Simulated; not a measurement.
Q: The uranium ion U37+, configuration [Kr] 4d10 4f9. Method: scalar-relativistic Kohn-Sham, PBEsol, spin-polarised, spherical densities, finite nucleus; open shells are filled with parallel spins first (spin-orbit coupling, left out, can overturn this in heavy ions); Fermi nuclear charge, rms radius 5.8571 fm; computed with a radial shooting solver on a logarithmic mesh with Libxc functionals. Some entries of the table are withheld. Estimate them.

orbital  occ.  eigenvalue (eV)  <r^2> (bohr^2)  <1/r> (bohr^-1)
1s down     1        -117232.0       0.0002621            122.5
1s up       1        -117232.0       0.0002621            122.5
2s up       1        -23008.46        0.003913            28.89
2s down     1        -23008.12        0.003913            28.89
2p up       3        -19359.52        0.003495            24.16
2p down     3        -19359.22        0.003494            24.16
3s up       1        -6788.509         0.02494            10.68
3s down     1        -6781.392         0.02491            10.69
3p up       3        -5773.051         0.02667            9.349
3p down     3        -5765.542         0.02662            9.358
3d up       5        -4892.910         0.02215            8.675
3d down     5        -4887.052         0.02210            8.683
4s up       1        -2629.883          0.1096            4.805
4s down     1        -2619.768          0.1098            4.797
4p up       3        -2284.615          0.1249            4.274
4p down     3        -2275.203          0.1252            4.266
4d up       5        -1943.807          0.1306              (1)
4d down     5        -1934.476          0.1310              (2)
4f up       7        -1597.725             (3)              (4)
4f down     2        -1586.927             (5)              (6)
5s up       0        -1352.221          0.3684            2.521
5s down     0        -1347.527          0.3701            2.514
5p up       0        -1214.411          0.4222            2.294
5p down     0        -1210.318          0.4242            2.287

A: 
(1) 4d up <1/r> (bohr^-1): 3.919
(2) 4d down <1/r> (bohr^-1): 3.910
(3) 4f up <r^2> (bohr^2): 0.1174
(4) 4f up <1/r> (bohr^-1): 3.636
(5) 4f down <r^2> (bohr^2): 0.1181
(6) 4f down <1/r> (bohr^-1): 3.629

Time and hardware: the run behind this took 0.23 s (wall time) on one thread (processor not recorded).
